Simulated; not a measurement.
Reactions of CH₈Al₂Ge (`[AlH2][CH]([AlH2])[GeH3]`).

Calculated with an electronic-structure code (gas phase, PBE0-D4/def2-TZVP geometries, no zero-point term in ΔE). CBS: MP2 limit from def2 TZ/QZ plus the TZ coupled-cluster correction, frozen cores. This one scheme is used for every species. Functionals use def2-TZVPP. B3LYP here is the variant with VWN-RPA as its local correlation; programs differ in this. For Ge outer-core shells are correlated without core-valence functions, which leaves a few kJ/mol of doubt a bond. Scalar relativity is left out up to krypton. Each species was taken in one conformer, which may not be the lowest. Close contacts that the SMILES don't draw, and that count in the energies: Al···F 1.96 Å in `F[CH](F)[AlH2]`.

| reaction | PBE0-D4 (kJ/mol) | B2PLYP (kJ/mol) | B3LYP-D4 (kJ/mol) | MP2/CBS(def2) (kJ/mol) |
| --- | --- | --- | --- | --- |
| `[AlH2][CH]([AlH2])[GeH3]` + `CBC` → `C[B](C)[GeH3]` + `[AlH2][CH2][AlH2]` | 5 | 8 | 5 | 17 |
| `[AlH2][CH]([AlH2])[GeH3]` + CH₃OH → `C[O][GeH3]` + `[AlH2][CH2][AlH2]` | -13 | -27 | -24 | -11 |
| `[AlH2][CH]([AlH2])[GeH3]` + `[NH2][GeH3]` → `[GeH3][NH][GeH3]` + `[AlH2][CH2][AlH2]` | 1 | -8 | -6 | 1 |
| `[AlH2][CH]([AlH2])[GeH3]` + `FCF` → `F[CH](F)[AlH2]` + `[AlH2][CH2][GeH3]` | 73 | 62 | 61 | 75 |
| `[AlH2][CH]([AlH2])[GeH3]` + `F[SiH]1CN1` → `F[SiH]1C[N]1[GeH3]` + `[AlH2][CH2][AlH2]` | -17 | -27 | -26 | -18 |
| `[AlH2][CH]([AlH2])[GeH3]` + `C=CC(C)=N` → `C=[C]([AlH2])C(C)=N` + `[AlH2][CH2][GeH3]` | 28 | 26 | 24 | 30 |

Give the CCSD(T)/CBS values in the same order. (Estimate.)

The program gave: 12, -12, 1, 69, -17, 31 kJ/mol.

Largest T1 diagnostic: 0.014, for `F[CH](F)[AlH2]`.

Wall-clock times of runs on species here (5 to 14 atoms): PBE0-D4/def2-TZVPP single point (15 runs), 0.45 to 7 s each; B3LYP-D4/def2-TZVPP single point (15 runs), 0.65 to 12 s each; CCSD(T)/def2-TZVPP single point (15 runs), 2.5 s to 21 min each; PBE0-D4/def2-TZVP vibrational analysis (12 runs), 7 s to 2.8 min each. They ran on 2 to 4 threads of various AMD EPYC, Arm Neoverse and Intel Xeon processors (where recorded). Some hosts were shared, so the times are rough. The program was a development build.
